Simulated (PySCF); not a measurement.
Isomers of C6H4N2O.

All values: PBE0/pcSseg-1 (PySCF) at GFN2-xTB geometries, gas phase, one conformer each.

(1) Rank by the highest IAO charge on any atom, highest value first.
A. 4-cyanopyridine N-oxide (`N#Cc1cc[n+]([O-])cc1`)
B. `[CH:1]#[C:2][C:3](=[O:4])/[N:5]=[C:6](/[CH3:7])[C:8]#[N:9]` with C2–C3–N5–C6 -101°
C. `[N:1]#[C:2][c:3]1[cH:4][c:5]([OH:6])[cH:7][cH:8][n:9]1` with C4–C5–O6–H 0°
D. `[CH2:1]=[N:2][c:3]1[o:4][cH:5][cH:6][c:7]1[C:8]#[N:9]` with C1–N2–C3–O4 0°
E. `[N:1]#[C:2][c:3]1[cH:4][cH:5][n:6]([CH:7]=[O:8])[cH:9]1` with C5–N6–C7–O8 180°

(2) Rank by dipole moment, highest first.
A. `[CH2:1]=[N:2][c:3]1[o:4][cH:5][cH:6][c:7]1[C:8]#[N:9]` with C1–N2–C3–O4 0°
B. `[N:1]#[C:2][c:3]1[cH:4][cH:5][n:6]([CH:7]=[O:8])[cH:9]1` with C5–N6–C7–O8 180°
C. `N#Cc1ccc[n+]([O-])c1`
D. `[CH:1]#[C:2][C:3](=[O:4])/[N:5]=[C:6](/[CH3:7])[C:8]#[N:9]` with C2–C3–N5–C6 -101°
E. `[CH2:1]=[C:2]([C:3]#[C:4][C:5]#[N:6])[NH:7][CH:8]=[O:9]` with C1–C2–N7–C8 179°, C2–N7–C8–O9 0°
F. `[N:1]#[C:2][C:3]1=[CH:4][C:5]/1=[CH:6]/[NH:7][CH:8]=[O:9]` with C5–C6–N7–C8 180°, C6–N7–C8–O9 0°

(3) Rank by LUMO energy, highest first.
A. 4-cyanopyridine N-oxide (`N#Cc1cc[n+]([O-])cc1`)
B. `[N:1]#[C:2][c:3]1[cH:4][c:5]([OH:6])[cH:7][cH:8][n:9]1` with C4–C5–O6–H 0°
C. `[N:1]#[C:2][C:3]1=[CH:4][C:5]/1=[CH:6]/[NH:7][CH:8]=[O:9]` with C5–C6–N7–C8 180°, C6–N7–C8–O9 0°
D. `[CH2:1]=[N:2][c:3]1[o:4][cH:5][cH:6][c:7]1[C:8]#[N:9]` with C1–N2–C3–O4 0°
E. `[N:1]#[C:2][c:3]1[cH:4][cH:5][n:6]([CH:7]=[O:8])[cH:9]1` with C5–N6–C7–O8 180°

Answers

(1) B (+0.437 e), C (+0.373 e), E (+0.330 e), A (+0.305 e), D (+0.274 e).

(2) E (7.86 D), A (5.51 D), B (5.13 D), D (4.55 D), C (4.10 D), F (2.56 D).

(3) B (-1.92 eV), E (-2.07 eV), D (-2.29 eV), A (-2.42 eV), C (-2.70 eV).

All values together:

```json
{"SMILES": "C=C(C#CC#N)NC=O", "μ (D)": "7.86", "HOMO (eV)": "-7.36", "LUMO (eV)": "-2.25", "lowest IAO charge (e)": "-0.436 (O)", "highest IAO charge (e)": "+0.310 (C)", "lowest Hirshfeld charge (e)": "-0.246 (O)", "highest Hirshfeld charge (e)": "+0.151 (H)"}
{"SMILES": "N#CC1=CC/1=C/NC=O", "μ (D)": "2.56", "HOMO (eV)": "-6.30", "LUMO (eV)": "-2.70", "lowest IAO charge (e)": "-0.474 (O)", "highest IAO charge (e)": "+0.303 (C)", "lowest Hirshfeld charge (e)": "-0.279 (O)", "highest Hirshfeld charge (e)": "+0.143 (H)"}
{"SMILES": "N#Cc1ccn(C=O)c1", "μ (D)": "5.13", "HOMO (eV)": "-7.63", "LUMO (eV)": "-2.07", "lowest IAO charge (e)": "-0.398 (O)", "highest IAO charge (e)": "+0.330 (C)", "lowest Hirshfeld charge (e)": "-0.224 (O)", "highest Hirshfeld charge (e)": "+0.171 (C)"}
{"SMILES": "N#Cc1ccc[n+]([O-])c1", "μ (D)": "4.10", "HOMO (eV)": "-7.04", "LUMO (eV)": "-2.30", "lowest IAO charge (e)": "-0.495 (O)", "highest IAO charge (e)": "+0.303 (N)", "lowest Hirshfeld charge (e)": "-0.276 (O)", "highest Hirshfeld charge (e)": "+0.130 (N)"}
{"SMILES": "N#Cc1cc[n+]([O-])cc1", "μ (D)": "0.91", "HOMO (eV)": "-7.09", "LUMO (eV)": "-2.42", "lowest IAO charge (e)": "-0.478 (O)", "highest IAO charge (e)": "+0.305 (N)", "lowest Hirshfeld charge (e)": "-0.263 (O)", "highest Hirshfeld charge (e)": "+0.134 (N)"}
{"SMILES": "C#CC(=O)/N=C(/C)C#N", "μ (D)": "4.55", "HOMO (eV)": "-8.28", "LUMO (eV)": "-2.67", "lowest IAO charge (e)": "-0.435 (C)", "highest IAO charge (e)": "+0.437 (C)", "lowest Hirshfeld charge (e)": "-0.238 (O)", "highest Hirshfeld charge (e)": "+0.186 (C)"}
{"SMILES": "C=Nc1occc1C#N", "μ (D)": "5.51", "HOMO (eV)": "-7.13", "LUMO (eV)": "-2.29", "lowest IAO charge (e)": "-0.244 (N)", "highest IAO charge (e)": "+0.274 (C)", "lowest Hirshfeld charge (e)": "-0.212 (N)", "highest Hirshfeld charge (e)": "+0.114 (C)"}
{"SMILES": "N#Cc1cc(O)ccn1", "μ (D)": "5.21", "HOMO (eV)": "-8.09", "LUMO (eV)": "-1.92", "lowest IAO charge (e)": "-0.452 (O)", "highest IAO charge (e)": "+0.373 (H)", "lowest Hirshfeld charge (e)": "-0.203 (N)", "highest Hirshfeld charge (e)": "+0.193 (H)"}
```

Conformers: `[CH2:1]=[C:2]([C:3]#[C:4][C:5]#[N:6])[NH:7][CH:8]=[O:9]` with C1–C2–N7–C8 179°, C2–N7–C8–O9 0°; `[N:1]#[C:2][C:3]1=[CH:4][C:5]/1=[CH:6]/[NH:7][CH:8]=[O:9]` with C5–C6–N7–C8 180°, C6–N7–C8–O9 0°; `[N:1]#[C:2][c:3]1[cH:4][cH:5][n:6]([CH:7]=[O:8])[cH:9]1` with C5–N6–C7–O8 180°; `[CH:1]#[C:2][C:3](=[O:4])/[N:5]=[C:6](/[CH3:7])[C:8]#[N:9]` with C2–C3–N5–C6 -101°; `[CH2:1]=[N:2][c:3]1[o:4][cH:5][cH:6][c:7]1[C:8]#[N:9]` with C1–N2–C3–O4 0°; `[N:1]#[C:2][c:3]1[cH:4][c:5]([OH:6])[cH:7][cH:8][n:9]1` with C4–C5–O6–H 0°.

Run times: 8 timed runs behind this (PBE0/pcSseg-1 NMR shielding; inputs of 13 atoms) took 22 to 99 s of wall time each (median 48 s), on one thread of various Arm Neoverse and Intel Xeon processors (where recorded). Some hosts were shared with other jobs, which can slow a run.
